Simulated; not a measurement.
Isoelectronic series with 8 electrons, each ion in its NIST ground configuration. Method: scalar-relativistic Kohn-Sham, PBE, spin-polarised, spherical densities, point nucleus; open shells are filled with parallel spins first (spin-orbit coupling, left out, can overturn this in heavy ions); computed with a radial shooting solver on a logarithmic mesh with Libxc functionals. Total energies (hartree) and mean radii <r> (bohr) (* marks an orbital that is empty in some or all of the ions):

| ion | configuration | E (hartree) | 3s down* | 3s up* | 2p down | 2p up |
|---|---|---|---|---|---|---|
| Xe46+ | [He] 2s2 2p4 | -4984.99779 | 0.2615 | 0.2610 | 0.09653 | 0.09630 |
| Pr51+ | [He] 2s2 2p4 | -6027.6676 | 0.2355 | 0.2351 | 0.08731 | 0.08713 |
| Gd56+ | [He] 2s2 2p4 | -7184.8137 | 0.2137 | 0.2133 | 0.07958 | 0.07942 |
| Tm61+ | [He] 2s2 2p4 | -8462.7962 | 0.1950 | 0.1947 | 0.07300 | 0.07286 |
| W66+ | [He] 2s2 2p4 | -9869.2245 | 0.1788 | 0.1786 | 0.06731 | 0.06720 |
| Au71+ | [He] 2s2 2p4 | -11413.2769 | 0.1646 | 0.1644 | 0.06235 | 0.06225 |
| Po76+ | [He] 2s2 2p4 | -13106.1461 | 0.1520 | 0.1518 | 0.05798 | 0.05789 |
| Ac81+ | [He] 2s2 2p4 | -14961.6771 | 0.1407 | 0.1405 | 0.05409 | 0.05401 |
| Pu86+ | [He] 2s2 2p4 | -16997.3113 | 0.1304 | 0.1303 | 0.05060 | 0.05054 |
| Es91+ | [He] 2s2 2p4 | -19235.5355 | 0.1210 | 0.1208 | 0.04746 | 0.04740 |
| Rf96+ | [He] 2s2 2p4 | -21706.2182 | 0.1122 | 0.1121 | 0.04460 | 0.04455 |
| Mt101+ | [He] 2s2 2p4 | -24450.6047 | 0.1040 | 0.1039 | 0.04200 | 0.04195 |

Run times: 12 timed runs behind this needed 0.07 to 0.11 s of wall time each (median 0.09 s), on one thread (processor not recorded).
